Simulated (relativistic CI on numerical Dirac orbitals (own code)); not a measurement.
**Calculated levels, Fl XLVII**

These numbers are calculated, not measured: Dirac-Coulomb-Breit CI, orbitals from a KLI potential per configuration, model QED (radiative potential, 1s self-energy scaled to tabulated hydrogen-like ionisation energies up to Z = 110 and extrapolated), unscaled Slater integrals (own radial code, finite nucleus).

Configurations in the expansion (outside the closed core [Kr] 4d10 4f14): 5s²5p⁶, 5s²5p⁵5d, 5s²5p⁵5f, 5s5p⁶5d, 5s²5p⁵5g, 5s5p⁶5f, 5s²5p⁵6s, 5s5p⁶5g, 5p⁶5d², 5p⁵5d³, 5p⁵5d²5f, 5p⁵5d²5g, 5p⁵5d²6s. Double excitations out of closed p, d and f shells are left out; levels of such configurations are missing from the list, as are those of other unlisted configurations, and high levels can miss mixing partners.

| No. | Configuration | Term | J | E (eV) | % | Landé g | jj configuration (%) |
| --- | --- | --- | --- | --- | --- | --- | --- |
| 1 | 5s²5p⁶ | ¹S | 0 | 0.000 | 100 |  | closed (100) |
| 2 | 5s²5p⁵5d | ³P° | 0 | 167.627 | 100 |  | 5p3/2^3 5d3/2 (100) |
| 3 | 5s²5p⁵5d | ³P° | 1 | 173.106 | 65 | 1.156 | 5p3/2^3 5d3/2 (98) |
| 4 | 5s²5p⁵5d | ³F° | 3 | 174.776 | 55 | 1.065 | 5p3/2^3 5d3/2 (100) |
| 5 | 5s²5p⁵5d | ³D° | 2 | 175.996 | 54 | 1.069 | 5p3/2^3 5d3/2 (100) |
| 6 | 5s²5p⁵5d | ³F° | 4 | 218.590 | 100 | 1.245 | 5p3/2^3 5d5/2 (100) |
| 7 | 5s²5p⁵5d | ¹D° | 2 | 220.941 | 47 | 1.202 | 5p3/2^3 5d5/2 (100) |
| 8 | 5s²5p⁵5d | ³D° | 3 | 225.782 | 70 | 1.230 | 5p3/2^3 5d5/2 (100) |
| 9 | 5s²5p⁵5d | ¹P° | 1 | 243.294 | 58 | 0.994 | 5p3/2^3 5d5/2 (97) |
| 10 | 5s²5p⁵5f | ³D | 1 | 440.164 | 99 | 0.495 | 5p3/2^3 5f5/2 (99) |
| 11 | 5s²5p⁵5f | ³D | 2 | 445.372 | 62 | 0.978 | 5p3/2^3 5f5/2 (91) |
| 12 | 5s²5p⁵5f | ³G | 4 | 445.975 | 55 | 1.034 | 5p3/2^3 5f5/2 (100) |
| 13 | 5s²5p⁵5f | ³F | 3 | 448.530 | 52 | 1.002 | 5p3/2^3 5f5/2 (99) |
| 14 | 5s²5p⁵5f | ³G | 5 | 456.548 | 100 | 1.196 | 5p3/2^3 5f7/2 (100) |
| 15 | 5s²5p⁵5f | ¹F | 3 | 459.252 | 46 | 1.131 | 5p3/2^3 5f7/2 (99) |
| 16 | 5s²5p⁵5f | ³F | 4 | 462.809 | 70 | 1.173 | 5p3/2^3 5f7/2 (100) |
| 17 | 5s²5p⁵5f | ¹D | 2 | 466.048 | 64 | 0.960 | 5p3/2^3 5f7/2 (91) |
| 18 | 5s²5p⁵5d | ³F° | 2 | 467.575 | 74 | 0.762 | 5p1/2 5p3/2^4 5d3/2 (100) |
| 19 | 5s²5p⁵5d | ³D° | 1 | 483.177 | 46 | 0.836 | 5p1/2 5p3/2^4 5d3/2 (99) |
| 20 | 5s²5p⁵5d | ³P° | 2 | 515.782 | 46 | 1.280 | 5p1/2 5p3/2^4 5d5/2 (100) |
| 21 | 5s²5p⁵5d | ³F° | 3 | 517.707 | 43 | 1.106 | 5p1/2 5p3/2^4 5d5/2 (100) |
| 22 | 5s²5p⁵6s | ³P° | 2 | 548.501 | 100 | 1.495 | 5p3/2^3 6s (100) |
| 23 | 5s²5p⁵6s | ¹P° | 1 | 551.109 | 66 | 1.162 | 5p3/2^3 6s (100) |
| 24 | 5s5p⁶5d | ³D | 1 | 597.937 | 99 | 0.494 | 5s 5d3/2 (99) |
| 25 | 5s5p⁶5d | ³D | 2 | 600.537 | 68 | 1.106 | 5s 5d3/2 (99) |
| 26 | 5s5p⁶5d | ³D | 3 | 643.787 | 99 | 1.326 | 5s 5d5/2 (99) |
| 27 | 5s5p⁶5d | ¹D | 2 | 650.345 | 68 | 1.048 | 5s 5d5/2 (99) |
| 28 | 5s²5p⁵5g | ³F° | 2 | 670.338 | 100 | 0.664 | 5p3/2^3 5g7/2 (100) |
| 29 | 5s²5p⁵5g | ³F° | 3 | 673.754 | 74 | 1.005 | 5p3/2^3 5g7/2 (60) |
| 30 | 5s²5p⁵5g | ³H° | 5 | 674.267 | 55 | 1.020 | 5p3/2^3 5g7/2 (100) |

Energies count from the lowest computed level; ° marks odd parity. Filled j subshells are mostly left out of the jj labels.

The mean weight of the leading LS term, summed over parents, in these 30 levels is 71 %, and that of the leading jj configuration (from the same eigenvectors) 98 %, so jj coupling describes them better and the LS labels are nominal.

At this charge energies of transitions that change n are usually good to better than 1 %, and those within a shell (Δn = 0) to a few per cent.

LS names give the leading component of a level, which can be under half, so a name can repeat, a term be missing and a line seem to break the LS rules.

Run time: the calculation behind this needed 1.4 s (wall time) on one thread of Arm Neoverse V1. The host was shared with other jobs.
